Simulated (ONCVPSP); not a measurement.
**Pseudopotential generation for calcium (Ca): ONCV, LDA (Perdew-Zunger), scalar-relativistic.**

```json
{
  "Element": "calcium (Ca)",
  "Generator": "ONCVPSP 4.0.1",
  "Type": "optimised norm-conserving Vanderbilt (ONCV)",
  "Functional": "LDA (Perdew-Zunger)",
  "Relativity": "scalar-relativistic",
  "Frozen core": "[Ar]",
  "Valence charge": "2",
  "Reference configuration": "4s2",
  "Partial waves": "4s: rc 2.60 bohr, ncon 3, nbas 7, qcut 2.1 1/bohr, 2 projectors, debl 1.5 Ha; p scattering state at 0.27 Ha: rc 2.70 bohr, ncon 3, nbas 7, qcut 3.5 1/bohr, 1 projector; d scattering state at 0.41 Ha: rc 2.50 bohr, ncon 4, nbas 7, qcut 4.2 1/bohr, 3 projectors, debl 1.7 Ha",
  "Local potential": "polynomial inside 2.30 bohr (lpopt 5, dvloc0 2 Ha)",
  "Core correction": "polynomial model core, fcfact 0.3"
}
```

In the d channel the program set the typed energies aside and used -0.078, 1.622, 3.322 Ha.

All-electron outer shells of the reference configuration (LDA (Perdew-Zunger), scalar-relativistic, ld1.x):

| shell | level (eV) | outermost node (bohr) | outermost maximum (bohr) |
| --- | --- | --- | --- |
| 4s | -3.87 | 1.43 | 3.33 |

Results:

```json
{
  "Cutoffs needed": "1.9 Ha and 3.7 Ha (the cutoffs (Ha) at which the residual kinetic energy of the hardest occupied pseudo-wave falls to 1 and 0.1 mHa per electron) The cutoffs count occupied waves only; projector 2 of the d channel, the hardest unoccupied one, needs 36 Ha at the loose tolerance.",
  "Ghost test": "no bound ghost flagged; GHOST(+) flagged for s at 57.9 eV",
  "Largest excitation error": "+44 meV (all-electron minus pseudo) for 4s1 4p1, out of 4 test configurations",
  "rms error of d²Exc/dni dnj": "4.99 mHa without and 0.42 mHa with the model core"
}
```

Generation and tests took about 2.6 s on one core of a shared server CPU.
